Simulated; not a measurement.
A made-up structure of C$_{2}$H$_{4}$OSi, singlet:

| atom | x (Å) | y (Å) | z (Å) |
| --- | --- | --- | --- |
| C1 | -0.8011 | 1.2630 | -0.4543 |
| Si2 | 0.3656 | -1.3595 | 0.7378 |
| C3 | 0.5072 | 0.1745 | -0.3723 |
| O4 | 1.6586 | -2.5573 | 0.9014 |
| H5 | -0.7970 | 2.1594 | -1.0636 |
| H6 | -1.7100 | 1.0961 | 0.1141 |
| H7 | 1.4196 | 0.2807 | -0.9013 |
| H8 | -0.8515 | -1.5143 | 1.4526 |

It is relaxed with PBE-D4/def2-SVP and then PBE0-D4/def2-TZVP. Atoms count as bonded within 1.22 times the sum of their covalent radii (H–H: 0.88 Å). The end point is not checked to be a true minimum.

Task: Does its bonding change? (A judgement: the text doesn't fix the answer.)

Result: The calculation gives: No: no bond forms or breaks.

Where it ends: The first stage lowers the energy by 2.89 eV in 8 steps. It ends as C₂H₄OSi (C=C[SiH]=O):
```xyz
8
angstrom
C -0.6309 1.0309 -0.3822
Si 0.3685 -1.2768 0.6802
C 0.4315 0.2252 -0.3685
O 1.4504 -2.3268 0.8497
H -0.6686 1.9384 -0.9780
H -1.5168 0.8117 0.2098
H 1.3078 0.4588 -0.9657
H -0.9507 -1.3188 1.3691
```

For scale, one of the runs: PBE0-D4/def2-TZVP relaxation, 154 basis functions, launched by `dft run in.yaml --threads 2 --pin off --events-out ev --progress --plain --max-ram 4352MiB`. The run took about 21 s on 2 CPU threads of an Arm Neoverse V2 (shared host).
